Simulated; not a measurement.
Reaction (ligand exchange at the Si–S bond): `C#C[SiH2]S[SiH3]` + `[OH][In]([SH])[Br]` → `[SiH3][O][In]([SH])[Br]` + `C#C[SiH2]S`

Gas-phase electronic energies from the program, PBE0-D4/def2-TZVP geometries. CCSD(T)/CBS is the MP2 limit (def2-TZVPP, def2-QZVPP) plus CCSD(T) − MP2 in def2-TZVPP, frozen cores. Functionals use def2-TZVPP. Elements past krypton have def2 core potentials. For Br, In outer-core shells are correlated without core-valence functions, which leaves a few kJ/mol of doubt a bond. Scalar relativity is left out up to krypton. One conformer a species, not always the lowest.

| species | PBE0 energy (Eh) |
| --- | --- |
| `C#C[SiH2]S[SiH3]` | -1056.55806 |
| `[OH][In]([SH])[Br]` | -3238.55428 |
| `[SiH3][O][In]([SH])[Br]` | -3529.16678 |
| `C#C[SiH2]S` | -765.95558 |

Problem. Work out ΔE.

Solution. ΔE = (-3529.16678) + (-765.95558) − (-1056.55806) − (-3238.55428) = -0.01002 Eh = -6.3 kcal/mol. CCSD(T)/CBS gives -8.7 kcal/mol.

Largest T1 diagnostic among the species: 0.013.

From PBE to PBE0 (25 % exact exchange), in def2-TZVPP and without D4, ΔE moves by −1.4 kcal/mol. In def2-TZVPP, CCSD(T) changes the Hartree–Fock value by +5.2 kcal/mol (the triples alone add +1.0 kcal/mol) and MP2 changes it by +6.3 kcal/mol. The D4 term adds +1.4 kcal/mol with B3LYP and +0.7 kcal/mol with PBE0; it sums over pairs of atoms, weighted by their polarisabilities, and B3LYP, whose exchange is more repulsive, gets the larger term.

B3LYP here is the variant with VWN-RPA as its local correlation; programs differ in this.

Wall-clock times of runs on species here (6 to 11 atoms): PBE0-D4/def2-TZVPP single point (4 runs), 3.2 to 8.5 s each on 2 to 4 threads; PBE0-D4/def2-TZVP vibrational analysis, 2 min on 2 threads. They ran on various AMD EPYC and Arm Neoverse processors. The hosts were shared, so the times are rough. The program was a development build.
